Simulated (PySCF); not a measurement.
Sb(Me)2(TeH) (C2H7SbTe), SMILES [CH3][Sb]([CH3])[TeH].

Coordinates come from a PBE0-D3(BJ)/def2-SVP optimisation. The structure was generated by enumeration; whether it is a known compound was not checked. The def2 effective core potentials stand for the cores of Sb, Te; spin–orbit coupling is left out.

Level of theory: PBE/def2-TZVP (PySCF).

Gas-phase values at a fixed geometry.

```json
{
 "total_energy": "-588.62900 hartree",
 "point_group": "Cs",
 "highest_occupied_level": "-5.20 eV",
 "lowest_empty_level": "-1.99 eV",
 "orbital_gap": "3.21 eV",
 "dipole_moment": "1.65 D",
 "quadrupole, principal values (traceless, Buckingham form, about the centre of nuclear charge)": "-2.41, -1.10, 3.50 D·Å",
 "mean_static_polarisability": "113.4 bohr³ (16.81 Å³)",
 "polarisability_principal_values": "95.7, 100.7, 143.9 bohr³"
}
```
